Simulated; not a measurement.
Gas-phase electronic energies from the program, PBE0-D4/def2-TZVP geometries. CCSD(T)/CBS adds triple-zeta CCSD(T) − MP2 to the extrapolated MP2 energy (def2 sets, frozen cores). Functionals use def2-TZVPP. B3LYP here is the variant with VWN-RPA as its local correlation; programs differ in this. def2 core potentials past Kr. For Sn outer-core shells are correlated without core-valence functions, which leaves a few kJ/mol of doubt a bond. Each species was taken in one conformer, which may not be the lowest. Close contacts that the SMILES don't draw, and that count in the energies: S···B 2.10 Å in `BC[SiH2]SC`.

Consider the redistribution: `BC[SiH2]SC` + `[CH3][SnH2][SiH3]` → `[BH2][SnH2][SiH3]` + `CC[SiH2]SC`.

| level | ΔE (kJ/mol) |
| --- | --- |
| PBE-D4 | 79.9 |
| r2SCAN-D4 | 73.5 |
| ωB97M-V | 68.4 |
| B2PLYP | 56.9 |
| r2SCAN | 73.0 |
| B3LYP | 49.4 |
| HF/def2-QZVPP | 7.4 |
| CCSD/CBS(def2) | 54.3 |

Q: What does CCSD(T)/CBS give? (An estimate is asked.)

A: The calculation gave: +63.7 kJ/mol. The listed levels differ from it by 16.2, 9.8, 4.7, -6.8, 9.3, -14.3, -56.3, -9.4 kJ/mol.

Largest T1 diagnostic among the species: 0.014.

The D4 term adds +6.7 kJ/mol with B3LYP and +3.0 kJ/mol with PBE0; it sums over pairs of atoms, weighted by their polarisabilities, and B3LYP, whose exchange is more repulsive, gets the larger term. In def2-TZVPP, CCSD(T) changes the Hartree–Fock value by +54.9 kJ/mol (the triples alone add +9.4 kJ/mol) and MP2 changes it by +67.0 kJ/mol. From PBE to PBE0 (25 % exact exchange), in def2-TZVPP and without D4, ΔE moves by −5.5 kJ/mol.

CCSD(T)/CBS has its own doubt, a few kJ/mol and more with outer-core shells, so smaller differences from it don't rank the levels.

Wall times of runs on species here (10 to 15 atoms): PBE-D4/def2-TZVPP single point (4 runs), 2.2 to 3.6 s each on 2 to 4 threads, plus one NVIDIA H100 GPU for one of the runs; PBE0-D4/def2-TZVP vibrational analysis (3 runs), 2 to 3.3 min each on 2 to 4 threads. They ran on various AMD EPYC, Arm Neoverse and Intel Xeon processors (where recorded). Some hosts and some GPUs were shared, and the program was a development build.
